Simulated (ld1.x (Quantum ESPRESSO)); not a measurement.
How hard is this H (Z = 1) TM potential?

```json
{"Element": "hydrogen (H)", "Generator": "ld1.x (Quantum ESPRESSO) 7.5", "Type": "norm-conserving Troullier–Martins (Kleinman–Bylander form)", "Functional": "BLYP", "Relativity": "scalar-relativistic", "Frozen core": "none", "Valence charge": "1", "Reference configuration": "1s1", "Partial waves": "1s (bound): rc 1.35 bohr", "Local potential": "all-electron potential smoothed inside 1.05 bohr (lloc = -1)", "Core correction": "none"}
```

The pseudo-atom Hamiltonian at the reference potential is diagonalised in spherical Bessel functions j_l(qr) that vanish at 20 bohr, with q² up to the cutoff. All-electron valence levels (Ry): 1s -0.4801.

How do the lowest levels (Ry) of each channel move with the cutoff, and are there ghosts?

```tsv
cutoff (Ry)	s #1	p #1	p #2	d #1	d #2	f #1	Σ f·Δε (mRy)
8	-0.4278	0.0223	0.0990	0.0737	0.1787	0.1182	52.3
10	-0.4425	0.0223	0.0990	0.0737	0.1787	0.1182	37.5
15	-0.4624	0.0223	0.0990	0.0737	0.1787	0.1182	17.7
18	-0.4710	0.0223	0.0990	0.0737	0.1787	0.1182	9.1
25	-0.4770	0.0223	0.0990	0.0737	0.1787	0.1182	3.1
30	-0.4789	0.0223	0.0990	0.0737	0.1787	0.1182	1.2
40	-0.4799	0.0223	0.0990	0.0737	0.1787	0.1182	0.2
45	-0.4799	0.0223	0.0990	0.0737	0.1787	0.1182	0.2
400	-0.4801	0.0223	0.0990	0.0737	0.1787	0.1182	0.0
```

Result: no extra level below or beside the all-electron valence levels (s, p, d, f tested); 10 mRy is reached at 18 Ry and 1 mRy at 35 Ry.

Run time: the calculation behind this took 0.23 s on one thread (processor not recorded).
